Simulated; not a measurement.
Lv, 116 electrons, occupied as [Rn] 5f14 6d9.5 7s2 7p4 6f0.5 (fractional occupations, a model configuration).

All-electron calculation, scalar-relativistic Kohn-Sham, SCAN, spin-polarised, spherical densities, finite nucleus; open shells are filled with parallel spins first (spin-orbit coupling, left out, can overturn this in heavy ions); meta-GGA in the generalised Kohn-Sham scheme; Fermi nuclear charge, rms radius 6.12 fm (estimated from 0.836 A^(1/3) + 0.57 fm). Program: a radial shooting solver on a logarithmic mesh with Libxc functionals.

Energy parts (eV):
| part | energy |
|---|---|
| total | -1405536.01 |
| kinetic | 1924773.05 |
| electron-nucleus | -3802530.64 |
| Hartree | 492117.18 |
| exchange-correlation | -19895.61 |

Orbitals (lengths in bohr, moments of r in powers of bohr; r(90%) holds 90 % of the orbital's charge):
1s up: occ. 1; eigenvalue (eV) -212201.4; r(90%) 0.0176; <r^4> 4.918e-08
1s down: occ. 1; eigenvalue (eV) -212201.3; r(90%) 0.0176; <r^4> 4.918e-08
2s up: occ. 1; eigenvalue (eV) -44061.53; r(90%) 0.0611; <r^4> 5.816e-06
2s down: occ. 1; eigenvalue (eV) -44061.50; r(90%) 0.0611; <r^4> 5.816e-06
2p up: occ. 3; eigenvalue (eV) -32180.41; r(90%) 0.0654; <r^4> 7.700e-06
2p down: occ. 3; eigenvalue (eV) -32180.36; r(90%) 0.0654; <r^4> 7.700e-06
3s up: occ. 1; eigenvalue (eV) -11945.94; r(90%) 0.149; <r^4> 0.0002092
3s down: occ. 1; eigenvalue (eV) -11945.91; r(90%) 0.149; <r^4> 0.0002092
3p up: occ. 3; eigenvalue (eV) -8787.532; r(90%) 0.168; <r^4> 0.0003325
3p down: occ. 3; eigenvalue (eV) -8787.495; r(90%) 0.168; <r^4> 0.0003325
3d up: occ. 5; eigenvalue (eV) -7010.464; r(90%) 0.160; <r^4> 0.0002732
3d down: occ. 5; eigenvalue (eV) -7010.419; r(90%) 0.160; <r^4> 0.0002732
4s up: occ. 1; eigenvalue (eV) -3497.366; r(90%) 0.307; <r^4> 0.003885
4s down: occ. 1; eigenvalue (eV) -3497.304; r(90%) 0.307; <r^4> 0.003885
4p up: occ. 3; eigenvalue (eV) -2476.587; r(90%) 0.352; <r^4> 0.006642
4p down: occ. 3; eigenvalue (eV) -2476.545; r(90%) 0.352; <r^4> 0.006641
4d up: occ. 5; eigenvalue (eV) -1798.878; r(90%) 0.372; <r^4> 0.008139
4d down: occ. 5; eigenvalue (eV) -1798.824; r(90%) 0.372; <r^4> 0.008139
4f up: occ. 7; eigenvalue (eV) -1190.316; r(90%) 0.363; <r^4> 0.007245
4f down: occ. 7; eigenvalue (eV) -1190.256; r(90%) 0.363; <r^4> 0.007245
5s up: occ. 1; eigenvalue (eV) -951.7563; r(90%) 0.593; <r^4> 0.05487
5s down: occ. 1; eigenvalue (eV) -951.6611; r(90%) 0.593; <r^4> 0.05490
5p up: occ. 3; eigenvalue (eV) -610.3740; r(90%) 0.695; <r^4> 0.1030
5p down: occ. 3; eigenvalue (eV) -610.3597; r(90%) 0.695; <r^4> 0.1030
5d up: occ. 5; eigenvalue (eV) -359.2165; r(90%) 0.792; <r^4> 0.1718
5d down: occ. 5; eigenvalue (eV) -359.2033; r(90%) 0.792; <r^4> 0.1717
5f up: occ. 7; eigenvalue (eV) -132.2135; r(90%) 0.954; <r^4> 0.3584
5f down: occ. 7; eigenvalue (eV) -132.1070; r(90%) 0.953; <r^4> 0.3575
6s up: occ. 1; eigenvalue (eV) -195.7793; r(90%) 1.18; <r^4> 0.8691
6s down: occ. 1; eigenvalue (eV) -195.5029; r(90%) 1.18; <r^4> 0.8680
6p up: occ. 3; eigenvalue (eV) -100.1544; r(90%) 1.48; <r^4> 2.151
6p down: occ. 3; eigenvalue (eV) -99.7294; r(90%) 1.48; <r^4> 2.149
6d up: occ. 5; eigenvalue (eV) -31.8472; r(90%) 2.04; <r^4> 7.800
6d down: occ. 4.5; eigenvalue (eV) -31.3200; r(90%) 2.03; <r^4> 7.589
6f up: occ. 0.5; eigenvalue (eV) -0.2750; r(90%) 37.3; <r^4> 871100
7s up: occ. 1; eigenvalue (eV) -26.3293; r(90%) 2.84; <r^4> 28.13
7s down: occ. 1; eigenvalue (eV) -25.5276; r(90%) 2.78; <r^4> 26.16
7p up: occ. 3; eigenvalue (eV) -9.4943; r(90%) 4.10; <r^4> 122.5
7p down: occ. 1; eigenvalue (eV) -8.0697; r(90%) 4.16; <r^4> 130.2

The highest occupied level is 6f up at -0.275 eV. The spin density at the nucleus is -178.0 e/bohr^3 (1s -4.2, 2s 0.2, 3s 4.5, 4s 11.6, 5s 17.7, 6s -64.8, 7s -143.0). The density falls to 0.001 e/bohr^3 at r = 4.66 bohr.

The calculation behind this took 0.65 s of wall time on one thread (processor not recorded).
